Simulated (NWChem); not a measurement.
```
               SMILES         formula  geometry optimised at
-  ------------------  --------------  ---------------------
A         [F][Sn][Br]  SnBrF, singlet          PBE0/def2-SVP
B        F[Si](F)(F)I           SiIF3          PBE0/def2-SVP
C        [AgH]<-[OH2]           AgH3O    PBE-D3(BJ)/def2-SVP
D  [NH2][Ti]([F])=[S]         TiNH2SF          PBE0/def2-SVP
```

Q: Rank by lowest singlet excitation energy, lowest first, as NWChem gives it at B3LYP/def2-SVP, TDA; def2 core potentials past Kr. Flexible species stand in one conformer each, which need not be the lowest.

A: D (2.23 eV), A (3.67 eV), C (4.29 eV), B (6.17 eV)
